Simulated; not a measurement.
Question: Fr30+, 57 electrons, occupied as [Kr] 4d10 4f11. All-electron calculation, non-relativistic Kohn-Sham, PBE, spin-polarised, spherical densities, point nucleus; open shells are filled with parallel spins first (spin-orbit coupling, left out, can overturn this in heavy ions); relativity is left out, which matters for an element this heavy. Program: a radial shooting solver on a logarithmic mesh with Libxc functionals. Some entries of the table are withheld. Estimate them.

orbital,occ.,eigenvalue (hartree),r(max) (bohr)
1s down,1,-3319.451,0.01154
1s up,1,-3319.451,0.01154
2s up,1,-595.7519,0.06255
2s down,1,-595.7421,0.06255
2p up,3,-576.3509,0.04844
2p down,3,-576.3453,0.04844
3s up,1,-171.1489,0.1696
3s down,1,-170.9802,0.1695
3p up,3,-161.8083,0.1591
3p down,3,-161.6561,0.1590
3d up,5,-144.3944,0.1243
3d down,5,-144.2869,0.1242
4s up,1,-64.09195,0.3685
4s down,1,-63.92141,0.3686
4p up,3,-59.85197,0.3651
4p down,3,-59.68055,0.3653
4d up,5,-52.01618,(1)
4d down,5,-51.83874,(2)
4f up,7,(3),0.2982
4f down,4,(4),0.2986

Answer: 
(1) 4d up r(max) (bohr): 0.3521
(2) 4d down r(max) (bohr): 0.3523
(3) 4f up eigenvalue (hartree): -41.38413
(4) 4f down eigenvalue (hartree): -41.18070

The run behind this took 0.13 s (wall time) on one thread (processor not recorded).
